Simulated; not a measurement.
Task: Cn I, 112 electrons, occupied as [Rn] 5f14 6d10 7p2 (a chosen configuration; the ground configuration is not known). Calculated with a radial shooting solver on a logarithmic mesh with Libxc functionals: scalar-relativistic Kohn-Sham, r2SCAN, spin-polarised, spherical densities, finite nucleus; open shells are filled with parallel spins first (spin-orbit coupling, left out, can overturn this in heavy ions); meta-GGA in the generalised Kohn-Sham scheme; Fermi nuclear charge, rms radius 6.07 fm (estimated from 0.836 A^(1/3) + 0.57 fm). Some entries of the table are withheld. Estimate them.

| orbital | occ. | eigenvalue (hartree) | <r> (bohr) | <1/r> (bohr^-1) |
|---|---|---|---|---|
| 1s up | 1 | -7068.462 | 0.009808 | 187.1 |
| 1s down | 1 | -7068.461 | 0.009808 | 187.1 |
| 2s down | 1 | -1440.544 | 0.04118 | 44.20 |
| 2s up | 1 | -1440.544 | 0.04118 | 44.20 |
| 2p up | 3 | -1082.297 | 0.04155 | 31.38 |
| 2p down | 3 | -1082.297 | 0.04155 | 31.38 |
| 3s up | 1 | -386.6984 | 0.1075 | 15.75 |
| 3s down | 1 | -386.6983 | 0.1075 | 15.75 |
| 3p up | 3 | -290.9332 | 0.1172 | 12.29 |
| 3p down | 3 | -290.9330 | 0.1172 | 12.29 |
| 3d up | 5 | -232.6095 | 0.1083 | 11.04 |
| 3d down | 5 | -232.6095 | 0.1083 | 11.04 |
| 4s up | 1 | -110.7030 | 0.2294 | 6.872 |
| 4s down | 1 | -110.7027 | 0.2294 | 6.872 |
| 4p up | 3 | -79.66836 | 0.2574 | 5.591 |
| 4p down | 3 | -79.66807 | 0.2574 | 5.591 |
| 4d up | 5 | -57.38526 | 0.2661 | 4.995 |
| 4d down | 5 | -57.38497 | 0.2661 | 4.995 |
| 4f up | 7 | -36.72563 | 0.2528 | 4.628 |
| 4f down | 7 | -36.72538 | 0.2528 | 4.628 |
| 5s up | 1 | -28.70231 | 0.4546 | 3.235 |
| 5s down | 1 | -28.70168 | 0.4546 | 3.235 |
| 5p up | 3 | -18.46099 | 0.5252 | 2.650 |
| 5p down | 3 | -18.46053 | 0.5252 | 2.650 |
| 5d up | 5 | -10.34058 | 0.5922 | 2.267 |
| 5d down | 5 | -10.33992 | 0.5921 | 2.267 |
| 6s up | 1 | -5.23542 | 0.9311 | 1.473 |
| 6s down | 1 | -5.23369 | 0.9314 | 1.472 |
| 5f up | 7 | -2.88879 | 0.7094 | 1.829 |
| 5f down | 7 | -2.88781 | 0.7093 | 1.829 |
| 6p down | 3 | -2.48572 | 1.168 | 1.125 |
| 6p up | 3 | -2.48505 | 1.168 | 1.126 |
| 6d up | 5 | -0.47762 | (1) | 0.7618 |
| 6d down | 5 | -0.46916 | (2) | 0.7733 |
| 7p up | 2 | -0.12727 | 3.851 | 0.3223 |

Result: 
(1) 6d up <r> (bohr): 1.705
(2) 6d down <r> (bohr): 1.671

Time and hardware: the calculation behind this took 0.34 s of wall time on one thread of Intel Xeon Platinum 8488C. The host was shared with other jobs, which can slow a run.
